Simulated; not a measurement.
Nudged elastic band run: C3H4OZn

The input (input.yaml):

```yaml
crystal:
  periodic: [false, false, false]
  atoms:
    - { symbol: C, position_ang: [-0.594158, -0.745541, -1.176962] }
    - { symbol: C, position_ang: [0.05968, -0.374388, 0.070858] }
    - { symbol: C, position_ang: [0.597731, -0.062445, 1.094426] }
    - { symbol: O, position_ang: [1.231204, 0.27819, 2.17974] }
    - { symbol: Zn, position_ang: [0.49403, 2.851709, -0.499867] }
    - { symbol: H, position_ang: [-1.580271, -1.179509, -0.991111] }
    - { symbol: H, position_ang: [-0.002431, -1.485589, -1.722327] }
    - { symbol: H, position_ang: [-0.727262, 0.123729, -1.828801] }
    - { symbol: H, position_ang: [0.609977, 0.547745, 2.857045] }
basis:
  gaussian: { orbitals: def2-SVP }
hamiltonian:
  xc: { name: BHLYP }
  dispersion: d4
neb:
  order_check: false
  images: 9
  f_tol: 0.05
  max_iterations: 60
  final_atoms:
    - { symbol: C, position_ang: [-0.59920217, -0.81960142, -1.21945318] }
    - { symbol: C, position_ang: [-0.03941294, -0.45796692, 0.07625342] }
    - { symbol: C, position_ang: [0.42221672, -0.15606938, 1.13973513] }
    - { symbol: O, position_ang: [0.92260977, 0.15382979, 2.29977051] }
    - { symbol: Zn, position_ang: [0.53527965, 2.87108875, 0.06887285] }
    - { symbol: H, position_ang: [-1.59956973, -1.24913457, -1.11750964] }
    - { symbol: H, position_ang: [0.03028108, -1.54866488, -1.73691139] }
    - { symbol: H, position_ang: [-0.68163014, 0.06184934, -1.8624118] }
    - { symbol: H, position_ang: [1.09792776, 1.0985703, 2.33465511] }
  initial_path:
    images:
      - { positions_ang: [[-0.594158, -0.745541, -1.176962], [0.05968, -0.374388, 0.070858], [0.597731, -0.062445, 1.094426], [1.231204, 0.27819, 2.17974], [0.49403, 2.851709, -0.499867], [-1.580271, -1.179509, -0.991111], [-0.002431, -1.485589, -1.722327], [-0.727262, 0.123729, -1.828801], [0.609977, 0.547745, 2.857045]] }
      - { positions_ang: [[-0.58132909, -0.74393813, -1.17643468], [0.02947596, -0.2343479, 0.01130848], [0.52785352, 0.08326328, 1.07238205], [1.09774444, 0.28848656, 2.21065508], [0.48450568, 2.73694295, -0.43764931], [-1.57657718, -1.1557034, -0.96372602], [0.03307179, -1.49401169, -1.62485514], [-0.7104881, 0.05619771, -1.90194886], [0.78424299, 0.41701164, 2.79326939]] }
      - { positions_ang: [[-0.56850019, -0.74233527, -1.17590735], [-0.00072808, -0.09430781, -0.04824105], [0.45797605, 0.22897155, 1.0503381], [0.96428488, 0.29878312, 2.24157016], [0.47498136, 2.62217689, -0.37543161], [-1.57288337, -1.13189779, -0.93634103], [0.06857458, -1.50243439, -1.52738327], [-0.69371421, -0.01133359, -1.97509672], [0.95850898, 0.28627827, 2.72949377]] }
      - { positions_ang: [[-0.55567128, -0.7407324, -1.17538003], [-0.03093213, 0.04573229, -0.10779057], [0.38809857, 0.37467983, 1.02829415], [0.83082531, 0.30907968, 2.27248523], [0.46545705, 2.50741084, -0.31321392], [-1.56918955, -1.10809219, -0.90895605], [0.10407737, -1.51085708, -1.42991141], [-0.67694031, -0.07886488, -2.04824458], [1.13277496, 0.15554491, 2.66571816]] }
      - { positions_ang: [[-0.54284238, -0.73912953, -1.1748527], [-0.06113617, 0.18577239, -0.1673401], [0.3182211, 0.5203881, 1.0062502], [0.69736575, 0.31937624, 2.30340031], [0.45593273, 2.39264478, -0.25099623], [-1.56549573, -1.08428658, -0.88157106], [0.13958016, -1.51927977, -1.33243954], [-0.66016641, -0.14639617, -2.12139243], [1.30704095, 0.02481154, 2.60194255]] }
      - { positions_ang: [[-0.53001347, -0.73752667, -1.17432538], [-0.09134021, 0.32581248, -0.22688962], [0.24834362, 0.66609638, 0.98420625], [0.56390619, 0.3296728, 2.33431539], [0.44640841, 2.27787873, -0.18877853], [-1.56180192, -1.06048098, -0.85418608], [0.17508295, -1.52770246, -1.23496768], [-0.64339252, -0.21392747, -2.19454029], [1.48130694, -0.10592182, 2.53816694]] }
      - { positions_ang: [[-0.54385121, -0.75394162, -1.18335094], [-0.08095476, 0.1690566, -0.16626101], [0.28311824, 0.50166323, 1.01531203], [0.6356469, 0.2945042, 2.32740641], [0.46418266, 2.39652073, -0.13724826], [-1.56935548, -1.0982117, -0.90685079], [0.14612258, -1.53189495, -1.33535642], [-0.65104004, -0.15877211, -2.12811459], [1.40463111, 0.1349766, 2.49746457]] }
      - { positions_ang: [[-0.55768895, -0.77035657, -1.1923765], [-0.0705693, 0.01230072, -0.1056324], [0.31789286, 0.33723008, 1.0464178], [0.70738762, 0.2593356, 2.32049744], [0.48195691, 2.51516274, -0.08571798], [-1.57690904, -1.13594241, -0.9595155], [0.1171622, -1.53608743, -1.43574516], [-0.65868757, -0.10361675, -2.0616889], [1.32795527, 0.37587503, 2.45676221]] }
      - { positions_ang: [[-0.57152669, -0.78677152, -1.20140206], [-0.06018385, -0.14445516, -0.0450038], [0.35266748, 0.17279692, 1.07752358], [0.77912834, 0.224167, 2.31358846], [0.49973115, 2.63380474, -0.0341877], [-1.58446261, -1.17367313, -1.01218022], [0.08820183, -1.54027992, -1.53613391], [-0.66633509, -0.04846138, -1.9952632], [1.25127943, 0.61677345, 2.41605984]] }
      - { positions_ang: [[-0.58536443, -0.80318647, -1.21042762], [-0.04979839, -0.30121104, 0.01562481], [0.3874421, 0.00836377, 1.10862935], [0.85086905, 0.18899839, 2.30667948], [0.5175054, 2.75244674, 0.01734257], [-1.59201617, -1.21140385, -1.06484493], [0.05924146, -1.5444724, -1.63652265], [-0.67398262, 0.00669398, -1.9288375], [1.1746036, 0.85767188, 2.37535747]] }
      - { positions_ang: [[-0.59920217, -0.81960142, -1.21945318], [-0.03941294, -0.45796692, 0.07625342], [0.42221672, -0.15606938, 1.13973513], [0.92260977, 0.15382979, 2.29977051], [0.53527965, 2.87108875, 0.06887285], [-1.59956973, -1.24913457, -1.11750964], [0.03028108, -1.54866488, -1.73691139], [-0.68163014, 0.06184934, -1.8624118], [1.09792776, 1.0985703, 2.33465511]] }
```

Command:

```bash
$ dft run input.yaml --threads 2 --pin off --max-ram 3072MiB --backend cpu --events-out ev --progress --plain --runs-dir out
```

Output, in part (warnings, iteration lines, the closing report on the highest movable image, with atoms numbered from 0):

```
NEB end point (image 0): max|allowed force component| = 4.676e-3 eV/Å (the criterion of neb.relax_end_points is 1.000e-2)
NEB end point (image 10): max|allowed force component| = 3.935e-3 eV/Å (the criterion of neb.relax_end_points is 1.000e-2)
NEB iter   1: max|band force component| = 1.878e2 eV/Å  barrier→ = 24.8086 eV  barrier← = 24.8238 eV  Δτ_max = 0.2000 Å  (372 SCF iters)
NEB iter   2: max|band force component| = 4.747e1 eV/Å  barrier→ = 7.8408 eV  barrier← = 7.8559 eV  Δτ_max = 0.2000 Å  (365 SCF iters)
NEB iter   3: max|band force component| = 2.522e1 eV/Å  barrier→ = 3.7448 eV  barrier← = 3.7599 eV  Δτ_max = 0.1974 Å  (323 SCF iters)
NEB iter   4: max|band force component| = 1.239e1 eV/Å  barrier→ = 1.6463 eV  barrier← = 1.6614 eV  Δτ_max = 0.1944 Å  (317 SCF iters)
NEB iter   5: max|band force component| = 5.472e0 eV/Å  barrier→ = 0.7174 eV  barrier← = 0.7326 eV  Δτ_max = 0.1987 Å  (309 SCF iters)
NEB iter   6: max|band force component| = 1.293e0 eV/Å  barrier→ = 0.2461 eV  barrier← = 0.2612 eV  Δτ_max = 0.1979 Å  (314 SCF iters)
NEB iter   7: max|band force component| = 2.537e0 eV/Å  barrier→ = 0.2317 eV  barrier← = 0.2468 eV  Δτ_max = 0.1015 Å  (315 SCF iters)
NEB iter   8: max|band force component| = 3.713e0 eV/Å  barrier→ = 0.1645 eV  barrier← = 0.1797 eV  Δτ_max = 0.0505 Å  (314 SCF iters)
NEB iter   9: max|band force component| = 8.400e-1 eV/Å  barrier→ = 0.0416 eV  barrier← = 0.0568 eV  Δτ_max = 0.0827 Å  (316 SCF iters)
NEB iter  10: max|band force component| = 4.349e-1 eV/Å  barrier→ = 0.0191 eV  barrier← = 0.0342 eV  CI = image 2  Δτ_max = 0.0998 Å  (314 SCF iters)
NEB iter  11: max|band force component| = 3.979e-1 eV/Å  barrier→ = 0.0162 eV  barrier← = 0.0314 eV  CI = image 3  Δτ_max = 0.0943 Å  (319 SCF iters)
NEB iter  12: max|band force component| = 2.081e-1 eV/Å  barrier→ = 0.0094 eV  barrier← = 0.0245 eV  CI = image 3  Δτ_max = 0.0974 Å  (311 SCF iters)
NEB iter  13: max|band force component| = 1.143e-1 eV/Å  barrier→ = 0.0085 eV  barrier← = 0.0236 eV  CI = image 3  Δτ_max = 0.0565 Å  (313 SCF iters)
NEB iter  14: max|band force component| = 7.341e-2 eV/Å  barrier→ = 0.0076 eV  barrier← = 0.0228 eV  CI = image 3  Δτ_max = 0.0266 Å  (303 SCF iters)
NEB iter  15: max|band force component| = 2.512e-2 eV/Å  barrier→ = 0.0074 eV  barrier← = 0.0225 eV  CI = image 3  Δτ_max = 0.0000 Å  (582 SCF iters)
Total energy: -53625.91339176 eV, -1970.7159681975 hartree
Atom 0 at    -0.578705    -0.755959    -1.159107 Å, force     0.000845    -0.025118    -0.008634 eV/Å
Atom 1 at    -0.012527    -0.285435     0.097548 Å, force     0.004551     0.001054     0.008426 eV/Å
Atom 2 at     0.454046     0.118780     1.123674 Å, force     0.010686     0.006948     0.021123 eV/Å
Atom 3 at     0.966547     0.614581     2.214355 Å, force    -0.010474    -0.010535    -0.021965 eV/Å
Atom 4 at     0.415501     2.952787    -0.674791 Å, force    -0.000398     0.000226    -0.001307 eV/Å
Atom 5 at    -1.585740    -1.158766    -1.019718 Å, force     0.000399     0.011806    -0.003624 eV/Å
Atom 6 at     0.038380    -1.537819    -1.610918 Å, force     0.000171     0.012153     0.005297 eV/Å
Atom 7 at    -0.645442     0.069282    -1.874663 Å, force    -0.007128     0.001492    -0.003419 eV/Å
Atom 8 at     1.036441    -0.063550     2.886622 Å, force     0.001348     0.001974     0.004102 eV/Å
Dipole moment:    -0.027864    -0.440864     0.217863 e Å
```

The run converged. The top lies less than 8 meV above the higher end, about what the thresholds resolve: that end is a shoulder or a very shallow well. A vibrational analysis at the climbing image gives one clearly imaginary mode, 72i cm⁻¹: a first-order saddle point.

Final band:

```
image  path coordinate (Å)  energy (eV)
    0                 0.00        0.000
    1                 0.35        0.001
    2                 0.69        0.005
    3                 1.04        0.007
    4                 1.37        0.006
    5                 1.71        0.002
    6                 2.05        0.000
    7                 2.39        0.000
    8                 2.73       -0.002
    9                 3.07       -0.010
   10                 3.41       -0.015
```

Time of the run: 2.8 min on 2 threads of AMD EPYC 9R45 96-Core Processor (Zen 5), on a shared host, peak memory 0.29 GiB.
